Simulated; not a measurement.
Reactions of `NB(S)[SiH2][SiH3]`.

Isolated molecules relaxed with PBE0-D4/def2-TZVP; ΔE leaves out vibrations. CBS: MP2 limit from def2 TZ/QZ plus the TZ coupled-cluster correction, frozen cores. This one scheme is used for every species. DFT in def2-TZVPP. For Br outer-core shells are correlated without core-valence functions, which leaves a few kJ/mol of doubt a bond. Scalar relativity is left out up to krypton. Each species was taken in one conformer, which may not be the lowest.

| reaction | r2SCAN-D4 (kJ/mol) | MP2/CBS(def2) (kJ/mol) |
| --- | --- | --- |
| `NB(S)[SiH2][SiH3]` + H₂ → `NB[SiH2][SiH3]` + H₂S | 52 | 56 |
| `NB(S)[SiH2][SiH3]` + `CO[SiH2]S` → `[SiH3][SiH2]O[SiH2]S` + `CB(N)S` | -206 | -221 |
| `NB(S)[SiH2][SiH3]` + HCl → `NB(S)Cl` + `[SiH3][SiH3]` | -88 | -91 |
| `NB(S)[SiH2][SiH3]` + H₂O → `OB(S)[SiH2][SiH3]` + NH₃ | -8 | -1 |
| `NB(S)[SiH2][SiH3]` + HBr → `[SiH3][SiH2]Br` + `NBS` | -100 | -111 |
| `NB(S)[SiH2][SiH3]` + `[SiH3]O[SiH3]` → `[SiH3][SiH2][SiH3]` + `NB(S)O[SiH3]` | -28 | -15 |
| `NB(S)[SiH2][SiH3]` + `F[SiH](F)Cl` → `NB(F)S` + `F[SiH](Cl)[SiH2][SiH3]` | 15 | 28 |
| `NB(S)[SiH2][SiH3]` + `C=NC(C)=N` → `CB(N)[SiH2][SiH3]` + `C=NC(=N)S` | 69 | 75 |
| `NB(S)[SiH2][SiH3]` + CH₃OH → `COB(N)S` + `[SiH3][SiH3]` | -115 | -115 |
| `NB(S)[SiH2][SiH3]` + `F[SiH2]C(F)[SiH3]` → `FB(S)[SiH2][SiH3]` + `N[SiH2]C(F)[SiH3]` | 65 | 75 |

Give the CCSD(T)/CBS values in the same order. (Estimate.)

Computed: 46, -211, -85, -4, -103, -21, 22, 74, -113, 70 kJ/mol.

Largest T1 diagnostic: 0.015, for `C=NC(=N)S`.

Wall times of runs on species here (2 to 15 atoms): PBE0-D4/def2-TZVPP single point (30 runs), 0.05 to 6 s each on 2 to 4 threads; PBE0-D4/def2-TZVP vibrational analysis (20 runs), 0.15 s to 3.1 min each on 2 to 4 threads, plus one NVIDIA H100 GPU for 2 of the runs. They ran on various AMD EPYC, Arm Neoverse and Intel Xeon processors (where recorded). Some hosts and some GPUs were shared, so the times are rough. The program was a development build.
